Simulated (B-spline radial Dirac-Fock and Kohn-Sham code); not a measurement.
Neutral mendelevium: differential elastic cross section for electrons at 2.99 keV

Level of theory: relativistic (Dirac) partial waves in the static field of the Dirac-Fock atom with Furness-McCarthy exchange, without polarisation or absorption potentials; a B-spline atomic structure program.

```csv
θ (°),dσ/dΩ (a₀²/sr),Sherman function
5,55.0,0.000
10,9.68,0.000
15,2.96,0.007
20,1.40,0.015
25,0.793,0.010
30,0.488,-0.014
35,0.320,-0.049
40,0.226,-0.073
45,0.172,-0.059
50,0.140,-0.003
55,0.116,0.075
60,0.0958,0.150
65,0.0763,0.201
70,0.0579,0.204
75,0.0423,0.128
80,0.0314,-0.062
85,0.0272,-0.300
90,0.0302,-0.392
95,0.0392,-0.313
100,0.0512,-0.186
105,0.0622,-0.073
110,0.0678,0.020
115,0.0650,0.104
120,0.0533,0.194
125,0.0352,0.315
130,0.0162,0.540
135,0.00410,0.880
140,0.00705,-0.488
145,0.0314,-0.354
150,0.0798,-0.226
155,0.150,-0.152
160,0.234,-0.105
165,0.320,-0.070
170,0.395,-0.044
175,0.446,-0.021
```

The total elastic cross section is 7.10 a₀², the first transport cross section 1.01 a₀² and the second, weighted with (3/2) sin²θ, 1.05 a₀². The mean deflection is ⟨1 − cos θ⟩ = 0.142, and 6.0 % of the collisions scatter beyond 90°.

On this grid of angles the cross section has minima near 85°, 135°.

Values without a named source are computed, but for edge energies of neutral atoms, which are taken from tables.
